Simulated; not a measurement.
The numbers below are computed, except where a source is named.
All-electron atom: Po III in [Hg] 6p2. Level of theory: Dirac Kohn-Sham, LDA (Slater exchange, Perdew-Wang correlation), spin-unpolarised, spherical densities, finite nucleus; open shells are shared between the two j in proportion to 2j + 1; Fermi nuclear charge, rms radius 5.5628 fm (a radial shooting solver on a logarithmic mesh with Libxc functionals).

Spin-orbit splittings of the eigenvalues, e(l+1/2) - e(l-1/2), with zeta = 2 splitting/(2l+1) and mean radii in bohr:

| shell | occ. | splitting (eV) | zeta (eV) | <r> j=l-1/2 | <r> j=l+1/2 |
|---|---|---|---|---|---|
| 2p | 6 | 2454 | 1636 | 0.05293 | 0.06210 |
| 3p | 6 | 551.1 | 367.4 | 0.1588 | 0.1755 |
| 3d | 10 | 116.5 | 46.60 | 0.1521 | 0.1572 |
| 4p | 6 | 137.0 | 91.32 | 0.3705 | 0.4056 |
| 4d | 10 | 25.57 | 10.23 | 0.4081 | 0.4192 |
| 4f | 14 | 5.983 | 1.710 | 0.4261 | 0.4322 |
| 5p | 6 | 27.41 | 18.27 | 0.8582 | 0.9464 |
| 5d | 10 | 3.491 | 1.396 | 1.148 | 1.187 |
| 6p | 2 | 3.277 | 2.185 | 2.291 | 2.543 |

Cost: the run behind this took 0.19 s of wall time on one thread (processor not recorded).
